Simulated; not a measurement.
Starting geometry of a relaxation: C2H6AlN, drawn as N/C=[CH]/[AlH2]; pre-relaxed with B3LYP (VWN5)/def2-TZVP. The geometry shown is the pre-relaxed one.

```xyz
10

C     -0.5606    -0.5007     0.1568
C      0.1334     0.6242    -0.1454
Al     2.0331     0.6036    -0.3092
N     -1.9092    -0.6225     0.3021
H     -0.0387    -1.4426     0.3124
H     -0.4583     1.5302    -0.2870
H      2.8552     1.9126    -0.6622
H      2.7907    -0.7745    -0.0813
H     -2.3330    -1.5027     0.5283
H     -2.5126     0.1727     0.1855
```
Charge 0, spin multiplicity 1.

Level of theory: frozen-core MP2/def2-TZVP, restricted as run.

After 7 energy evaluations the energy has fallen by 0.08 kcal/mol and the intended bonds are there. The end point (Cs): first-order saddle, 290i cm⁻¹. The lowest imaginary mode moves mainly H9, H10. The symmetry of the start probably held the run here.
Pushed off the saddle, the structure relaxes by a further 0.19 kcal/mol and now the bonds are those of the previous point (now against before: another conformation, C–C–N–H torsions 15/162° against 0/180°). The end point (C1): minimum.

Final geometry:
```xyz
10

C     -0.5526    -0.4873     0.1530
C      0.1120     0.6562    -0.1552
Al     2.0185     0.6012    -0.3086
N     -1.9005    -0.6257     0.3587
H     -0.0054    -1.4154     0.3115
H     -0.5032     1.5459    -0.2961
H      2.8807     1.8785    -0.6666
H      2.7211    -0.8000    -0.0696
H     -2.3004    -1.5470     0.3017
H     -2.4986     0.1255     0.0521
```

Another start of this set ends 18.3 kcal/mol lower at this level (C=C[NH][AlH2]; Cs). The multiplicity was held at 1; other spin states were not compared, and one may lie lower. Bonds are judged by distance (1.2 times the sum of covalent radii, 1.32 for bridging hydrogen, 1.5 where pieces are held stiffly; atoms across a flat four-ring of two O, N, S or halogen bridges, and doubly bridged s-block atoms, are not joined).
